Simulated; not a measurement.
Input:

Input:
```yaml
crystal:
  periodic: [false, false, false]
  atoms:
    - {symbol: Y, position_ang: [-0.00000000, -0.00000000, -1.21210621]}
    - {symbol: Br, position_ang: [0.00000000, 0.00000000, 1.35063264]}
basis:
  gaussian:
    orbitals: def2-TZVPP
hamiltonian:
  xc: pbe
magnetization: {spin_polarized: false}
correlation: {method: rpa, electrons: outside_noble_gas}
```

**Question.** Predict the final energy.

**Answer.** -2610.70338 Eh (RPA@PBE/def2-TZVPP). The basis has 104 functions. The value rests on the spin-restricted singlet PBE solution, which is unstable to spin polarisation: unrestricted orbitals would lower the PBE energy.
